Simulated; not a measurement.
Species: the hassium ion Hs81+. Configuration: [Ar] 3d9.

All-electron calculation, Dirac Kohn-Sham, PBE, spin-unpolarised, spherical densities, finite nucleus; open shells fill j = l - 1/2 first; Fermi nuclear charge, rms radius 5.97 fm (estimated from 0.836 A^(1/3) + 0.57 fm). Program: a radial shooting solver on a logarithmic mesh with Libxc functionals.

Energy parts (Ry):
total: -71522.5856
kinetic: 102259.3406
electron-nucleus: -181735.6757
Hartree: 8761.9255
exchange-correlation: -808.1760

Orbitals (lengths in bohr, moments of r in powers of bohr; r(max) is where P^2 peaks):
orbital,occ.,eigenvalue (Ry),<1/r>,r(max),<r^4>,small-component weight
1s1/2,2,-13218.76,169.9,0.005809,7.862e-08,1.88e-01
2s1/2,2,-3000.993,45.06,0.03709,9.553e-06,4.61e-02
2p1/2,2,-2934.651,45.43,0.02476,5.070e-06,4.66e-02
2p3/2,4,-2280.749,27.63,0.03601,0.00001351,3.62e-02
3s1/2,2,-1101.475,16.35,0.1051,0.0003133,1.68e-02
3p1/2,2,-1071.354,16.34,0.09574,0.0002522,1.68e-02
3p3/2,4,-905.9017,11.58,0.1167,0.0004887,1.40e-02
3d3/2,4,-861.5351,11.43,0.08804,0.0002864,1.37e-02
3d5/2,5,-831.0699,10.67,0.09324,0.0003398,1.31e-02
4s1/2,0,-555.5753,7.891,0.2196,0.004125,8.09e-03
4p1/2,0,-542.1594,7.847,0.2127,0.003807,8.02e-03
4p3/2,0,-481.2386,6.120,0.2439,0.006138,7.05e-03

The highest occupied level is 3d5/2 at -11307.3 eV. The density falls to 0.001 e/bohr^3 at r = 0.43 bohr. For comparison, the ionisation energy in NIST's Atomic Spectra Database is 11390 eV (theoretical). In exact Kohn-Sham theory the highest level is minus the ionisation energy, but local and semilocal functionals leave it too shallow, through self-interaction and a potential that decays too fast; potentials with the right tail come closer.

Beside tabulated values, note that spin-unpolarised runs miss the spin-polarisation part of the exchange energy of open shells.

Timing: the calculation behind this took 0.05 s of wall time on one thread (processor not recorded).
